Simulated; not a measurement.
Reactions of F2H2Se2Si, SMILES `F[Si](F)([SeH])[SeH]`.

Computed with an electronic-structure code on PBE0-D4/def2-TZVP structures; ΔE is electronic, products minus reactants. CCSD(T)/CBS is the MP2 limit (def2-TZVPP, def2-QZVPP) plus CCSD(T) − MP2 in def2-TZVPP, frozen cores. This one scheme is used for every species. def2 core potentials past Kr. For Se, Te outer-core shells are correlated without core-valence functions, which leaves a few kJ/mol of doubt a bond. Scalar relativity is left out up to krypton. One conformer a species, not always the lowest.

(1) Order these by ΔE at CCSD(T)/CBS, lowest first. (Best estimate.)
A. `F[Si](F)([SeH])[SeH]` + `[CH3][AlH][SiH2]F` → `F[Si](F)(F)[SeH]` + `[CH3][AlH][SiH2][SeH]`
B. `F[Si](F)([SeH])[SeH]` + `O=CF` → `O=C[SeH]` + `F[Si](F)(F)[SeH]`
C. `F[Si](F)([SeH])[SeH]` + `[SiH3]Cl` → `Cl[SiH2][SeH]` + `F[SiH](F)[SeH]`
D. `F[Si](F)([SeH])[SeH]` + `CC=C=N` → `CC([SeH])=C=N` + `F[SiH](F)[SeH]`
E. `F[Si](F)([SeH])[SeH]` + `BCN=C` → `F[SiH](F)[SeH]` + `BC/N=C/[SeH]`
F. `F[Si](F)([SeH])[SeH]` + `CC(F)[TeH]` → `CC([SeH])[TeH]` + `F[Si](F)(F)[SeH]`
G. `F[Si](F)([SeH])[SeH]` + `CC[SiH3]` → `CC[SiH2][SeH]` + `F[SiH](F)[SeH]`
H. `F[Si](F)([SeH])[SeH]` + `BCl` → `ClB[SeH]` + `F[SiH](F)[SeH]`

Largest T1 diagnostic: 0.016, for `O=CF`.

## Answers

(1) F (-133.7 kJ/mol), B (-78.1 kJ/mol), A (-35.0 kJ/mol), H (-14.1 kJ/mol), G (-3.6 kJ/mol), C (+4.6 kJ/mol), E (+92.9 kJ/mol), D (+103.3 kJ/mol).

Wall times of runs on species here (4 to 12 atoms): PBE0-D4/def2-TZVPP single point (19 runs), 0.4 to 8.5 s each; MP2/def2-QZVPP single point (16 runs), 13 to 32 s each; PBE0-D4/def2-TZVP relaxation (19 runs), 3.1 s to 3.3 min each; PBE0-D4/def2-TZVP vibrational analysis (16 runs), 3.1 s to 4.3 min each. They ran on 2 to 4 threads of various AMD EPYC, Arm Neoverse and Intel Xeon processors (where recorded). Some hosts were shared, and the program was a development build.
